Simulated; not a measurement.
`S[PH][GaH2]` + `C[SeH]` → `C[Se][GaH2]` + `PS` at 700 K and 1 bar (cleavage of the Ga–P bond).

Calculated with an electronic-structure code (gas phase, PBE0-D4/def2-TZVP geometries, no zero-point term in ΔE). CCSD(T)/CBS adds triple-zeta CCSD(T) − MP2 to the extrapolated MP2 energy (def2 sets, frozen cores). This one scheme is used for every species. For Ga, Se outer-core shells are correlated without core-valence functions, which leaves a few kJ/mol of doubt a bond. Scalar relativity is left out up to krypton. One conformer a species, not always the lowest. Close contacts that the SMILES don't draw, and that count in the energies: Ga···S 2.53 Å in `S[PH][GaH2]`.

```tsv
species	CCSD(T)/CBS energy (Eh)	H − E (kJ/mol)	S (J/(mol·K))
`S[PH][GaH2]`	-2665.06354	149.6	411.7
`C[SeH]`	-2441.15625	157.6	325.3
`C[Se][GaH2]`	-4365.72567	197.5	427.2
`PS`	-740.51379	110.9	323.0
```

H − E and S are ideal-gas, rigid-rotor, harmonic terms from PBE0-D4/def2-TZVP, for one conformer and one mirror image of each species. 1 Eh = 2625.50 kJ/mol, R = 8.31446 J/(mol·K).

By hand: ΔE, ΔH, ΔS and ΔG.

ΔE = (-4365.72567) + (-740.51379) − (-2665.06354) − (-2441.15625) = -0.01967 Eh = -51.6 kJ/mol. Δ(H − E) = 197.5 + 110.9 − 149.6 − 157.6 = 1.2, so ΔH = -50.4 kJ/mol. ΔS = 427.2 + 323.0 − 411.7 − 325.3 = 13.2 J/(mol·K). ΔG = -50.4 − 700 × (13.2)/1000 = -59.6 kJ/mol.

By hand: the equilibrium constant, and the temperature at which ΔG would vanish if ΔH and ΔS stayed fixed.

log₁₀ K = −ΔG/(RT ln 10) = 4.4. ΔH and −TΔS have one sign here, so there is no such temperature.

The number of gas molecules stays the same, so ΔS is small and ΔH decides. A doubt of 5 kJ/mol in ΔE shifts log₁₀ K by 0.4 here. Other conformers and mirror images would add mixing entropy, several J/(mol·K) or more a flexible species. These are equilibria of isolated gas molecules and say nothing of rates. Largest T1 diagnostic: 0.014 (customary marks: 0.02 for closed shells, 0.045 for open ones).

Wall times of runs on species here (5 to 8 atoms): PBE0-D4/def2-TZVP relaxation (4 runs), 6 to 37 s each; PBE0-D4/def2-TZVP vibrational analysis (4 runs), 20 to 91 s each. They ran on 2 to 4 threads of AMD EPYC 9R45 or Arm Neoverse V1 (where recorded). Some hosts were shared, and the program was a development build.
